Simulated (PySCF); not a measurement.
Excitations are Tamm–Dancoff values on a coarser integration grid. The basis has no diffuse functions, so Rydberg states are missing or too high.

Cartesian coordinates (Å):
```xyz
8

B     -0.5975    -0.1379     0.3658
C     -0.9388     0.2192    -1.0435
B      0.4345     0.2732    -0.8686
C      1.0955    -0.0282     0.4129
H     -1.2557    -0.4370     1.2997
H     -1.8241     0.3172    -1.6357
H      1.4803     0.7656     1.0440
H      1.6058    -0.9721     0.5715
```
Charge 0, spin multiplicity 1.

Task: What is the computed vertical ionisation energy (Delta-SCF), S1–T1 gap (TDA) and total energy (PBE-D3(BJ)/def2-TZVP // CAM-B3LYP-D3(BJ)/def2-TZVP run with PySCF 2.14.0)?

Result: 
| Quantity | Value |
|---|---|
| vertical ionisation energy (Delta-SCF) | 10.09 eV |
| S1–T1 gap (TDA) | 0.37 eV |
| total energy | -128.1192 Ha |
